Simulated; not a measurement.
Excited configurations of Am LXIX: one electron is placed in a higher orbital outside [Ar] 3d8. The ground configuration is [Ar] 3d9. Calculated with a radial shooting solver on a logarithmic mesh with Libxc functionals: scalar-relativistic Kohn-Sham, PBE, spin-polarised, spherical densities, point nucleus; open shells are filled with parallel spins first (spin-orbit coupling, left out, can overturn this in heavy ions). Excitation = E - E(ground); binding = E(ion) - E, where the ion is the core of charge +69; n* = 69/sqrt(2 binding) in atomic units. These energies are relativistic, and a one-electron ion of charge +69 with no core already has n* below n in this formula (scalar-relativistic equation, point nucleus: 4s 3.888, 4f 3.987, 5s 4.883, 5d 4.968, 5f 4.983, 6d 5.965, 6f 5.980). The quantum defect is therefore taken as that value minus n*, so that it holds no relativistic shift of the bare ion.

outer orbital  excitation (eV)  binding (eV)     n*  quantum defect  eigenvalue (eV)
4s                      3017.5        5299.3  3.496           0.392          -5261.2
4f                      4108.2        4208.6  3.923           0.064          -4162.8
5s                      5107.2        3209.6  4.492           0.391          -3190.2
5d                      5505.9        2810.9  4.800           0.168          -2791.7
5f                      5630.7        2686.1  4.911           0.072          -2664.9
6d                      6388.9        1927.9  5.797           0.168          -1915.5
6f                      6456.7        1860.1  5.901           0.078          -1846.3

The Delta-SCF ionisation energy is 8316.8 eV (NIST Atomic Spectra Database: 8210 eV, theoretical). Self-interaction in the functional shifts the binding energies and quantum defects, so they are the method's values and not measured ones. Open shells are spherical and high-spin; term and fine-structure splittings are not resolved. Spin-orbit splitting is averaged out at the scalar-relativistic level.

Cost: 9 timed runs behind this took 0.21 to 0.23 s of wall time each (median 0.22 s), on one thread (processor not recorded).
